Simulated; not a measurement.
Exchange-correlation energy per electron (eV) across the periodic table, ions of charge +3 in their NIST ground configurations, period by period with the f blocks last; some elements are not shown. Calculated with a radial shooting solver on a logarithmic mesh with Libxc functionals: scalar-relativistic Kohn-Sham, r2SCAN, spin-polarised, spherical densities, finite nucleus; open shells are filled with parallel spins first (spin-orbit coupling, left out, can overturn this in heavy ions); meta-GGA in the generalised Kohn-Sham scheme; Fermi nuclear charge, rms radius of each element as measured or else 0.836 A^(1/3) + 0.57 fm.

B -40.09  C -36.29  N -35.47  O -36.53  F -38.72  Ne -41.60
Mg -45.69  Al -48.62  Si -49.39  P -50.25  S -51.29  Cl -52.53  Ar -53.94
K -55.08  Ca -56.41  Sc -57.89  Ti -59.16  V -60.55  Cr -62.03  Mn -63.60  Fe -65.25  Co -66.62  Ni -68.07  Cu -69.62  Zn -71.24  Ga -72.94  Ge -74.15  As -75.33  Se -76.50  Br -77.71  Kr -78.96
Rb -80.09  Sr -81.27  Zr -83.58  Nb -84.71  Mo -85.88  Tc -87.08  Ru -88.32  Rh -89.43  Pd -90.59  Ag -91.79  Cd -93.02  In -94.28  Sn -95.30  Sb -96.30  Te -97.30  I -98.31  Xe -99.34
Cs -100.3  Ba -101.3  Lu -120.1  Hf -121.2  Ta -122.4  W -123.6  Re -124.8  Os -126.0  Ir -127.2  Pt -128.3  Au -129.5  Hg -130.7  Tl -131.9  Pb -133.0  Bi -134.1  Po -135.2  At -136.3  Rn -137.4
Fr -138.5  Ra -139.6  Lr -158.2  Rf -159.4  Db -160.7  Sg -162.0  Bh -163.3  Hs -164.6
La -102.3  Ce -103.5  Pr -104.7  Nd -105.9  Pm -107.1  Sm -108.4  Eu -109.7  Gd -111.0  Tb -112.2  Dy -113.5  Ho -114.7  Er -116.0  Tm -117.4  Yb -118.7
Ac -140.7  Th -141.8  Pa -143.0  U -144.2  Np -145.4  Pu -146.6  Am -147.9  Cm -149.2  Bk -150.4  Cf -151.6  Es -152.9  Fm -154.2  Md -155.5  No -156.9

Run times: 102 timed runs behind this took 0.07 to 3.5 s of wall time each (median 0.17 s), on one thread (processor not recorded).
